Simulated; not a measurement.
U39+, 53 electrons, occupied as [Kr] 4d10 4f7.

Method: Dirac Kohn-Sham, exchange-only PBE, spin-unpolarised, spherical densities, finite nucleus; open shells fill j = l - 1/2 first; Fermi nuclear charge, rms radius 5.8571 fm; computed with a radial shooting solver on a logarithmic mesh with Libxc functionals.

Energy parts (eV):
part                   energy
total              -740160.88
kinetic             909675.90
electron-nucleus  -1829836.27
Hartree             191267.28
exchange            -11267.79

Orbitals (lengths in bohr, moments of r in powers of bohr; <r^-3> diverges for s and p1/2):
orbital	occ.	eigenvalue (eV)	<r^-3>	small-component weight
1s1/2	2	-117154.8	-	1.27e-01
2s1/2	2	-23097.30	-	3.00e-02
2p1/2	2	-22350.42	-	3.02e-02
2p3/2	4	-18521.46	35350	2.55e-02
3s1/2	2	-6925.228	-	1.04e-02
3p1/2	2	-6582.643	-	1.03e-02
3p3/2	4	-5693.440	8855	8.98e-03
3d3/2	4	-5145.627	1574	8.85e-03
3d5/2	6	-4964.757	1212	8.52e-03
4s1/2	2	-2756.220	-	4.06e-03
4p1/2	2	-2600.954	-	3.97e-03
4p3/2	4	-2345.464	2610	3.49e-03
4d3/2	4	-2097.950	448.9	3.32e-03
4d5/2	6	-2048.281	339.3	3.20e-03
4f5/2	6	-1734.699	89.20	2.90e-03
4f7/2	1	-1720.404	83.95	2.86e-03
5s1/2	0	-1444.701	-	1.85e-03
5p1/2	0	-1373.990	-	1.80e-03
5p3/2	0	-1279.738	991.8	1.65e-03

The highest occupied level is 4f7/2 at -1720.4 eV. The electron density at the nucleus is 6.124e+06 e/bohr^3.

Time and hardware: the run behind this took 0.13 s of wall time on one thread (processor not recorded).
